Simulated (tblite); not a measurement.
C₆H₆ClNS₂.
Z-matrix (Å and degrees, GFN2-xTB geometry), rows numbered from 1:
```
C 
C   1  1.3325
Cl  2  1.7352  1  119.84
C   2  1.4374  1  125.15  3   179.92
S   4  1.7455  2  120.45  1    -0.88
C   5  1.7267  4   88.70  2   179.91
N   6  1.2815  5  115.39  4    -0.00
C   7  1.3552  6  112.11  5    -0.00
S   8  1.7426  4  126.72  2    -0.04
C   9  1.8143  8   99.53  4  -179.67
H   1  1.0734  2  121.42  3     0.02
H   1  1.0759  2  120.82  3   179.86
H   6  1.0720  5  121.25  4  -179.95
H  10  1.0844  9  109.42  8   -60.15
H  10  1.0852  9  105.99  8  -179.60
H  10  1.0846  9  109.44  8    60.95
```

Calculated harmonic vibrations of the isolated species, GFN2-xTB (tblite), most abundant isotopes, no scaling. This tight-binding method is rough: wavenumbers can miss measured ones by several per cent, in bad cases by 10 to 20. One conformer, not necessarily the lowest.

Harmonic wavenumbers (cm⁻¹): 30.3, 79.5, 120.8, 134.8, 138.4, 195.9, 224.1, 251.6, 289.5, 387.7, 414.2, 430.6, 541.6, 551.6, 607.1, 665.6, 682.7, 730.4, 757.0, 769.1, 800.1, 845.2, 896.4, 945.3, 952.4, 1011.5, 1126.4, 1204.5, 1278.6, 1313.7, 1366.8, 1432.7, 1437.5, 1440.3, 1517.6, 1625.4, 3048.2, 3055.8, 3063.8, 3117.2, 3157.9, 3165.7.

A = 1024, B = 914.7, C = 484.7 MHz; mass 190.963 u (most abundant isotopes); point group Cs, symmetry number 1.

Question: Zero-point energy?

Answer: ½Σν̃ = 22903 cm⁻¹ = 65.48 kcal/mol.

Question: Entropy at 350 K, 1 bar (ideal gas, RRHO, classical rotation)?

Answer: Translation 42.47, rotation 31.42, vibration 38.23: S = 112.1 cal/(mol K).

Question: And Cp and H(350 K) − H(0)?

Answer: Cp = 45.24 cal/(mol K), of which vibrations give 37.29 (their classical limit is 42 R = 83.5); H(350 K) − H(0) = 9.67 kcal/mol without the zero-point energy, 6.88 from vibrations.

Question: Blend soft modes into free rotors: weight 1/[1 + (100 cm⁻¹/ν̃)⁴] for the oscillator and the rest for a rotor with moment μB/(μ + B), μ = h/(8π²ν), B = 10⁻⁴⁴ kg m². What vibrational entropy results?

Answer: 35.23 cal/(mol K) in place of 38.23, which changes −T·S at 350 K by +1.05 kcal/mol.

Question: How do the functions run with temperature in this model?

Answer: 
```tsv
T (K)	S (cal/(mol K))	Cp (cal/(mol K))	H − H(0) (kcal/mol)	G − H(0) (kcal/mol)	ln q(vib)
100	73.8	20.1	1.37	-6.01	2.07
200	91.1	30.8	3.92	-14.29	5.01
300	105.5	40.8	7.51	-24.13	7.91
500	130.2	55.9	17.30	-47.78	13.48
800	159.5	68.7	36.21	-91.42	21.02
1000	175.5	73.9	50.50	-124.97	25.51
```

q(vib) and H(0) count from the zero-point level.

Question: Which modes carry the vibrational entropy at 350 K?

Answer: 30.3 cm⁻¹: 6.13; 79.5 cm⁻¹: 4.22; 120.8 cm⁻¹: 3.40; 134.8 cm⁻¹: 3.19; 138.4 cm⁻¹: 3.13; 195.9 cm⁻¹: 2.47 cal/(mol K); the other 36 give 15.69 together.

Question: What must be added to the electronic energy to get the Gibbs energy at 350 K and 1 bar?

Answer: ZPE + [H(350 K) − H(0)] − T·S = 65.48 + 9.67 − 39.24 = 35.91 kcal/mol.

Hindered rotation and anharmonicity are outside this model. Other conformers, if any are populated, would add a mixing term that is left out.

The GFN2-xTB harmonic vibrations run behind this (16 atoms in its input) took 1.4 s of wall time on one thread of Arm Neoverse N1. The host was shared with other jobs.
